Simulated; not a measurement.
Reactions of CH$_{9}$GeNSi, SMILES `[CH3][GeH2][NH][SiH3]`.

Computed with an electronic-structure code on PBE0-D4/def2-TZVP structures; ΔE is electronic, products minus reactants. CCSD(T)/CBS adds triple-zeta CCSD(T) − MP2 to the extrapolated MP2 energy (def2 sets, frozen cores). This one scheme is used for every species. DFT in def2-TZVPP. No spin–orbit coupling; open shells (•) take unrestricted orbitals. For Ge outer-core shells are correlated without core-valence functions, which leaves a few kJ/mol of doubt a bond. Scalar relativity is left out up to krypton. One conformer a species, not always the lowest.

| reaction | PBE-D4 (kcal/mol) |
| --- | --- |
| `[CH3][GeH2][NH][SiH3]` → `[GeH2]` + `CN[SiH3]` | 57.6 |
| `[CH3][GeH2][NH][SiH3]` + CH₃NH₂ → `C[NH][GeH2][CH3]` + `N[SiH3]` | 2.9 |
| `[CH3][GeH2][NH][SiH3]` → `[CH3][GeH2][SiH2]N` | -2.5 |
| `[CH3][GeH2][NH][SiH3]` → `[NH2][GeH2][CH2][SiH3]` | 10.8 |
| `[CH3][GeH2][NH][SiH3]` → `C[NH][GeH2][SiH3]` | 22.5 |
| `[CH3][GeH2][NH][SiH3]` → `C[SiH2][NH][GeH3]` | -3.0 |
| `[CH3][GeH2][NH][SiH3]` + CH₃SH → `C[S][GeH2][CH3]` + `N[SiH3]` | -9.9 |
| `[CH3][GeH2][NH][SiH3]` → `[CH3][GeH]` + `N[SiH3]` | 40.4 |
| `[CH3][GeH2][NH][SiH3]` → `[CH3][GeH2]`• + `[NH][SiH3]`• | 93.0 |
| `[CH3][GeH2][NH][SiH3]` + H₂O → `[OH][GeH2][NH][SiH3]` + CH₄ | -12.7 |

(1) Give the CCSD(T)/CBS values in the same order. (Best estimate.)

Largest T1 diagnostic: 0.015, for `[NH][SiH3]`•.

## Answers

(1) The calculation gave: 61.7, 3.4, 1.7, 12.6, 28.5, -2.1, -7.8, 43.2, 100.0, -12.3 kcal/mol.

Wall-clock times of runs on species here (3 to 13 atoms): PBE-D4/def2-TZVPP single point (18 runs), 0.25 to 4.6 s each; PBE0-D4/def2-TZVPP single point (18 runs), 0.2 to 5.5 s each; PBE0-D4/def2-TZVP vibrational analysis (15 runs), 0.8 s to 3.4 min each; CCSD(T)/def2-TZVPP single point (18 runs), 0.3 s to 5.2 min each. They ran on 2 to 4 threads of various AMD EPYC, Arm Neoverse and Intel Xeon processors (where recorded). Some hosts were shared, and the program was a development build.
